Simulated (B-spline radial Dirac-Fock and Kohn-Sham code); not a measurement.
# Conversion-electron coefficients: Bh, 219 keV

Z = 107 (bohrium), transition energy 219 keV. Method: a Dirac-Hartree-Slater potential of the neutral atom with a Latter tail (no hole, which puts coefficients of high multipoles low close above an edge), finite nucleus with surface currents. Computed with a radial finite-basis atomic code. Subshells that would emit electrons below 1 keV are left out.

| subshell | electron energy (keV) | E2 | E3 | E5 | M2 | M5 |
| --- | --- | --- | --- | --- | --- | --- |
| K | 49.15 | 0.113 | 0.154 | 0.192 | 16.4 | 15.9 |
| L1 | 185.14 | 0.119 | 1.09 | 36.9 | 7.22 | 451 |
| L2 | 186.04 | 0.778 | 9.45 | 410 | 1.21 | 136 |
| L3 | 194.51 | 0.251 | 2.18 | 80.8 | 0.927 | 1600 |
| M1 | 210.02 | 0.0368 | 0.382 | 16.4 | 1.99 | 192 |
| M2 | 210.46 | 0.222 | 2.94 | 156 | 0.370 | 56.2 |
| M3 | 212.49 | 0.0776 | 0.697 | 28.0 | 0.293 | 668 |
| M4 | 213.20 | 0.00144 | 0.0257 | 26.5 | 0.00628 | 22.3 |
| M5 | 213.56 | 0.000452 | 0.0318 | 12.1 | 0.000220 | 61.6 |
| total |  | 1.73 | 18.6 | 870 | 29.5 | 3650 |

Q: For a pure E2 transition, what fraction of decays emits a photon?

A: 1/(1 + α) = 0.366 with the total α = 1.73; the total includes the outer subshells that are not listed.
